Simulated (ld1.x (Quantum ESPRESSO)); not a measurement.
**Which change was made? (Pt, ultrasoft)**

- Element: Pt (Z = 78)
- Generator: ld1.x (Quantum ESPRESSO) 7.5
- Type: ultrasoft
- Functional: LDA (PZ)
- Relativity: scalar-relativistic
- Frozen core: [Xe]
- Valence charge: 24
- Reference configuration: 4f14 5d9 6s1 6p0
- Partial waves: 6s (bound): rcut 1.60, rcutus 2.20 bohr; 6s channel at 0.15 Ry: rcut 1.60, rcutus 2.20 bohr; 6p (bound, empty): rcut 3.35, rcutus 3.65 bohr; 6p channel at 1.55 Ry: rcut 3.35, rcutus 3.65 bohr; 5d (bound): rcut 2.10, rcutus 2.30 bohr; 5d channel at 2.2 Ry: rcut 2.10, rcutus 2.30 bohr; 4f (bound): rcut 0.35, rcutus 0.45 bohr; 4f channel at -3.8 Ry: rcut 0.35, rcutus 0.45 bohr
- Local potential: all-electron potential smoothed inside 2.15 bohr (lloc = -2)
- Core correction: a·sin(br)/r model core inside 0.25 bohr
- Augmentation charge: built from norm-conserving waves at rcut, not smoothed further

Cutoffs, loose and tight: the cutoffs (Ry, on a coarse ladder) from which the occupation-weighted sum of valence levels, in a spherical-Bessel basis at the reference potential, stays within 10 and 1 mRy of its value at 400 Ry. They do not see the model core or the augmentation charge, which bear on the density cutoff. Test errors are all-electron minus pseudo excitation energies from the reference, over the configurations 4f14 5d9 6s0 6p0; 4f14 5d8 6s0 6p0; 4f14 5d7 6s0 6p0; 4f14 5d10 6s0 6p0; 4f14 5d9 6s0 6p1; 4f14 5d6 6s0 6p0; 4f13 5d9 6s1 6p0 (two spin-polarised tests are not counted in the largest error); variants that change the core or the reference have their own tests. The largest error is taken over the tests solved by every variant that gives reliable tests at all, those not shown here included: 4f14 5d10 6s0 6p0; 4f14 5d6 6s0 6p0; 4f14 5d7 6s0 6p0; 4f14 5d8 6s0 6p0; 4f14 5d9 6s0 6p1.

The base gives: outcome: generated; bound ghosts: not determined; largest test error (meV): -4296.

(1) After one change the result is: outcome: generated; bound ghosts: not determined; largest test error (meV): -3034. Which change was it?
A. augmentation PSQ, radius 0.25 bohr
B. reference 4f13 5d10 6s1 6p0
C. waves 5d (bound): rcut 2.10, rcutus 2.82 bohr; 5d channel at 2.2 Ry: rcut 2.10, rcutus 2.82 bohr

Answers

(1) B. The others give: augmentation PSQ, radius 0.25 bohr → outcome: failed: compute_q_3bess: problem with the q_i coefficients | waves 5d (bound): rcut 2.10, rcutus 2.82 bohr; 5d channel at 2.2 Ry: rcut 2.10, rcutus 2.82 bohr → outcome: failed: chargeps: negative rho.

Time and hardware: 4 timed runs behind this (2 unconverged or failed) lasted 0.19 to 4.6 s of wall time each, on one thread (processor not recorded).
